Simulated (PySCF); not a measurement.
Input of a run (PBE0-D3(BJ)/def2-SVP geometry optimisation, gas phase (PySCF 2.14.0)), started from GFN2-xTB:
```
{"job": {"xc": "PBE0", "basis": "def2-SVP", "d3": "d3bj", "grid": 1, "kind": "geom"}, "charge": 1, "multiplicity": 1}
C      0.338803     1.795876     0.009265
C      0.625389     0.351208     0.085659
C      1.797315    -0.326279     0.283863
F      3.010750     0.098219     0.462250
O      1.572122    -1.650653     0.280802
C      0.290715    -1.813476     0.085892
N     -0.320848    -0.649390    -0.037150
C     -1.721909    -0.424656    -0.258533
H     -0.365689     2.093491     0.785427
H      1.259862     2.357483     0.140325
H     -0.095546     2.056790    -0.955382
H     -0.143916    -2.796647     0.042706
H     -2.244827    -1.375944    -0.316420
H     -2.137629     0.166686     0.558429
H     -1.869004     0.125283    -1.189044
```

Output (energies in Eh, forces in Eh/bohr):
```
step   0  E = -423.52669461  max force = 0.017390
step   1  E = -423.52655078  max force = 0.008472
step   2  E = -423.52796423  max force = 0.005737
step   3  E = -423.52814100  max force = 0.008331
step   4  E = -423.52838958  max force = 0.003103
step   5  E = -423.52847509  max force = 0.002164
step   6  E = -423.52852135  max force = 0.000891
step   7  E = -423.52854923  max force = 0.000511
step   8  E = -423.52859424  max force = 0.000988
step   9  E = -423.52863032  max force = 0.001873
step  10  E = -423.52865474  max force = 0.001709
step  11  E = -423.52867713  max force = 0.000360
step  12  E = -423.52868673  max force = 0.000444
optimisation converged
```

Task: Summarise the run.

Result: The energy falls by 5.2 kJ/mol over 13 energy and gradient evaluations, the largest force component goes from 0.0174 to 4.4e-04 Eh/bohr, and the atoms move by 0.037 Å rms after alignment. Among the bonds, C3–F4 and N7–C8 change most and about equally (-0.020 to +0.020 Å). Bonds longer at the end by more than 0.005 Å: 10 of 15; shorter: 3. The energy rose by more than 1e-6 Eh at step 1.

Task: What are the final bond lengths?

Result: C1–C2 1.479 Å, C2–C3 1.358 Å, C3–F4 1.278 Å, C3–O5 1.349 Å, O5–C6 1.309 Å, C6–N7 1.313 Å, N7–C8 1.456 Å, C2–N7 1.400 Å, C1–H9 1.101 Å, C1–H10 1.098 Å, C1–H11 1.100 Å, C6–H12 1.089 Å, C8–H13 1.096 Å, C8–H14 1.098 Å, C8–H15 1.098 Å. Numbering counts from 1 in the input's order; the species is `Cc1c(F)oc[n+]1C`.

The run used 147 basis functions and 90 SCF cycles in all.

Stationary, but not proved a minimum.

Run time: the PBE0-D3(BJ)/def2-SVP geometry optimisation behind this (15 atoms in its input) took 4.8 min (wall time) on one thread (processor not recorded).
